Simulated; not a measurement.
Polarisabilities and homonuclear dispersion coefficients (atomic units). Level of theory: scalar-relativistic Kohn-Sham, LB94 model potential, spin-polarised, spherical densities, finite nucleus; open shells are filled with parallel spins first (spin-orbit coupling, left out, can overturn this in heavy ions); Fermi nuclear charge, rms radius of each element as measured or else 0.836 A^(1/3) + 0.57 fm (a radial shooting solver on a logarithmic mesh with Libxc functionals). Response by self-consistent Sternheimer equations with the Hartree and adiabatic LDA kernel, the relativistic mass of each level held fixed and spin-orbit coupling left out. For heavy and open-shell atoms this level of theory can miss by tens of per cent. "Uncoupled" leaves out the induced potential. Quadrupole and octupole values are given only where no p, d or f shell is open.

species  configuration  alpha1 (bohr^3)  alpha1, uncoupled  alpha2 (bohr^5)  alpha3 (bohr^7)     C6      C8  recommended alpha1
Fr            [Rn] 7s1            190.0              237.7             5777           139200   2651  368000       317.8 +/- 2.4
B+            [He] 2s2            10.92              21.28            29.56            178.0  28.81   539.3                   -
Be            [He] 2s2            42.85              81.52            342.3             5033  250.1   12410      37.74 +/- 0.03
Ca+           [Ar] 4s1            58.19              73.01            205.7             6804  373.4   12890                   -
Fe        [Ar] 3d6 4s2            45.83              81.85                -                -  360.8       -            62 +/- 4
Si2+          [Ne] 3s2            10.65              18.10            32.45            158.6  34.66   666.5                   -

Recommended values: Schwerdtfeger and Nagle, table of static dipole polarisabilities (2023 update), measured or computed.

Timing: 6 timed runs behind this needed 0.29 to 3.9 s of wall time each (median 0.84 s), on one thread (processor not recorded).
